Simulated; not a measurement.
Gas-phase electronic energies from the program, PBE0-D4/def2-TZVP geometries. CCSD(T)/CBS adds triple-zeta CCSD(T) − MP2 to the extrapolated MP2 energy (def2 sets, frozen cores). This one scheme is used for every species. Functionals use def2-TZVPP. One conformer a species, not always the lowest.

`CB(F)BCl` + H₂ → `BB(C)F` + HCl  (hydrogenolysis of a B–Cl bond)

`CB(F)BCl`:

Cartesian coordinates in Å:
```
C 0.790 -0.383 0.968
B 0.048 0.609 0.018
F 0.418 1.893 0.031
B -1.174 0.146 -1.067
Cl -0.712 -0.506 -2.622
H 0.126 -1.139 1.396
H 1.522 -0.937 0.365
H 1.333 0.123 1.770
H -2.350 0.194 -0.859
```

H₂:

Cartesian coordinates in Å:
```
H -0.010 0.194 0.318
H 0.010 -0.194 -0.318
```

`BB(C)F`:

Cartesian coordinates in Å:
```
B -0.747 0.712 1.251
B -0.014 -0.483 0.324
C 0.573 -0.237 -1.107
F 0.079 -1.731 0.804
H -0.120 1.404 2.002
H -1.915 0.967 1.154
H 0.595 0.808 -1.421
H -0.035 -0.793 -1.831
H 1.586 -0.647 -1.175
```

HCl:

Z-matrix (Å, degrees):
```
Cl
H 1 1.279
```

| level | ΔE (eV) |
| --- | --- |
| revPBE | 0.81 |
| PBE0 | 0.78 |
| CCSD/def2-TZVPP | 0.73 |
| CCSD(T)/def2-TZVPP | 0.79 |

Question: What does CCSD(T)/CBS give? (Best estimate.)

Answer: Computed: +0.80 eV. The listed levels differ from it by 0.01, -0.02, -0.07, -0.01 eV.

Largest T1 diagnostic among the species: 0.013.

From BLYP to BHLYP (50 % exact exchange), in def2-TZVPP and without D4, ΔE moves by −0.08 eV. In def2-TZVPP, CCSD(T) changes the Hartree–Fock value by +0.21 eV (the triples alone add +0.06 eV) and MP2 changes it by +0.28 eV. Leaving LDA and LC-ωPBE aside and taking each functional with its dispersion term where it has one, the values, not all of them listed here, spread over 0.15 eV, from BHLYP-D4 to revPBE-D4. LDA lies +0.05 eV from PBE without D4.

CCSD(T)/CBS has its own doubt, a few kJ/mol and more with outer-core shells, so smaller differences from it don't rank the levels.

Wall-clock times of runs on species here (2 to 9 atoms): revPBE-D4/def2-TZVPP single point (4 runs), 0.1 to 3.1 s each; PBE-D4/def2-TZVPP single point (4 runs), 0.1 to 3.9 s each; BHLYP-D4/def2-TZVPP single point (4 runs), 0.1 to 4.6 s each; LC-wPBE/def2-TZVPP single point (2 runs), 1.9 to 4 s each; CCSD(T)/def2-TZVPP single point (4 runs), 0.1 s to 2.9 min each; PBE0-D4/def2-TZVP vibrational analysis (4 runs), 0.15 s to 3.1 min each. They ran on 2 threads of AMD EPYC 7B13 or Arm Neoverse V1 (where recorded). Some hosts were shared, and the program was a development build.
